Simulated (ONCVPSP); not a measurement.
## How hard is this ruthenium (Ru) ONCV potential?

```
Element                 : Ru (Z = 44)
Generator               : ONCVPSP 4.0.1
Type                    : optimised norm-conserving Vanderbilt (ONCV)
Functional              : PBE
Relativity              : scalar-relativistic
Frozen core             : [Ar] 3d10
Valence charge          : 16
Reference configuration : 4s2 4p6 4d7 5s0.75 5p0.25
Partial waves           : 4s+5s: rc 1.60 bohr, ncon 5, nbas 9, qcut 8.6 1/bohr, 2 projectors; 4p+5p: rc 1.80 bohr, ncon 3, nbas 7, qcut 8.5 1/bohr, 2 projectors; 4d: rc 1.75 bohr, ncon 4, nbas 9, qcut 7.2 1/bohr, 2 projectors, debl 0.8 Ha
Local potential         : polynomial inside 1.00 bohr (lpopt 5, dvloc0 2 Ha)
Core correction         : none
```

Q: For each optimised wave give the share of its norm inside rc, the residual kinetic energy above qcut (Ha) and the cutoffs (Ha) for errors of 10, 1, 0.1 and 0.01 mHa per electron.

A:

| wave | norm inside rc | residual KE | 10 mHa | 1 mHa | 0.1 mHa | 0.01 mHa |
| --- | --- | --- | --- | --- | --- | --- |
| 4s | 0.937 | 5.3e-06 | 21.8 | 27.5 | 32.0 | 35.6 |
| 5s | 0.045 | 1.6e-06 | 16.1 | 23.8 | 29.4 | 33.7 |
| 4p | 0.934 | 4.1e-08 | 11.6 | 14.7 | 17.2 | 24.7 |
| 5p | 0.018 | 4.9e-09 | 6.8 | 10.6 | 13.6 | 17.1 |
| 4d | 0.622 | 3.7e-05 | 16.5 | 20.9 | 24.2 | 50.8 |
| d projector 2 | 0.134 | 2.5e-05 | 15.3 | 20.1 | 23.8 | 28.1 |

The occupied waves need 28 Ha and 32 Ha for 1 and 0.1 mHa. 1 of 4 tests not solved or not reliable.

The ONCVPSP run behind this took 8 s on one thread (processor not recorded).
